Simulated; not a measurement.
The mean radii <r> (bohr) of the occupied orbitals of an atom or ion are listed with their occupations. All-electron calculation, non-relativistic Kohn-Sham, LB94 model potential, spin-polarised, spherical densities, point nucleus. Program: a radial shooting solver on a logarithmic mesh with Libxc functionals.

| orbital | occ. | <r> |
|---|---|---|
| 1s | 2 | 0.01466 |
| 2s | 2 | 0.06109 |
| 2p | 6 | 0.05143 |
| 3s | 2 | 0.1506 |
| 3p | 6 | 0.1424 |
| 3d | 10 | 0.1228 |
| 4s | 2 | 0.3143 |
| 4p | 6 | 0.3117 |
| 4d | 10 | 0.3036 |
| 4f | 14 | 0.2824 |
| 5s | 2 | 0.6054 |
| 5p | 6 | 0.6182 |
| 5d | 10 | 0.6456 |

Name the element and its charge. Open shells, if any, are filled with parallel spins first.

Answer. Z = 103, lawrencium, charge +25: Lr25+ in [Xe] 4f14 5d10. The 1s radius gives Z: for a bare nucleus <r> = 1.5/Z, 0.01456 bohr for Z = 103, and screening makes it slightly larger (0.01466 here). The occupations add up to 78, and the charge is Z minus that.

Cost: the run behind this needed 0.23 s of wall time on one thread (processor not recorded).
